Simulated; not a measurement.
Reactions of CH6FNOSi (`C[Si](N)(O)F`).

Gas-phase electronic energies from the program, PBE0-D4/def2-TZVP geometries. CCSD(T)/CBS adds triple-zeta CCSD(T) − MP2 to the extrapolated MP2 energy (def2 sets, frozen cores). This one scheme is used for every species. Functionals use def2-TZVPP. B3LYP here is the variant with VWN-RPA as its local correlation; programs differ in this. Open shells (•) are unrestricted, without spin–orbit coupling. For Ge outer-core shells are correlated without core-valence functions, which leaves a few kJ/mol of doubt a bond. Scalar relativity is left out up to krypton. Each species was taken in one conformer, which may not be the lowest.

```
                                                                       reaction  B3LYP-D4 (kJ/mol)  CCSD(T)/CBS(def2) (kJ/mol)
                                   `C[Si](N)(O)F` + HCl → `C[Si](N)(F)Cl` + H₂O                  7                           4
`C[Si](N)(O)F` + `B[CH]([SiH3])[GeH3]` → `C[Si](N)(O)[SiH3]` + `B[CH](F)[GeH3]`                281                         306
                                       `C[Si](N)(O)F` → `[CH3]`• + `N[Si](O)F`•                403                         425
                                                `C[Si](N)(O)F` → `NC(F)O[SiH3]`                391                         410
                       `C[Si](N)(O)F` + `CC(=N)S` → `C/N=C(\C)S` + `N[SiH](O)F`                 79                          81
                         `C[Si](N)(O)F` + `CC(=N)O` → `COC(C)=N` + `N[SiH](O)F`                 93                          96
                                             `C[Si](N)(O)F` → CH₃NH₂ + `O[Si]F`                292                         307
                                  `C[Si](N)(O)F` + `BS` → `BS[Si](N)(O)F` + CH₄                -53                         -51
                                    `C[Si](N)(O)F` + NH₃ → `N[Si](N)(O)F` + CH₄                -74                         -72
                                    `C[Si](N)(O)F` + PH₃ → `C[Si](N)(F)P` + H₂O                 96                          93
```

Largest T1 diagnostic: 0.015, for `BS`.

Wall-clock times of runs on species here (2 to 14 atoms): PBE0-D4/def2-TZVPP single point (24 runs), 0.2 to 4.6 s each on 2 to 4 threads, plus one NVIDIA H100 GPU for one of the runs; B3LYP-D4/def2-TZVPP single point (24 runs), 0.25 to 7 s each on 2 to 4 threads, plus one NVIDIA H100 GPU for one of the runs; PBE0-D4/def2-TZVP relaxation (24 runs), 0.65 s to 2.3 min each on 2 to 4 threads, plus one NVIDIA H100 GPU for one of the runs; PBE0-D4/def2-TZVP vibrational analysis (18 runs), 0.8 s to 3.4 min each on 2 to 4 threads. They ran on various AMD EPYC, Arm Neoverse and Intel Xeon processors (where recorded). Some hosts and some GPUs were shared with other jobs. The program was a development build.
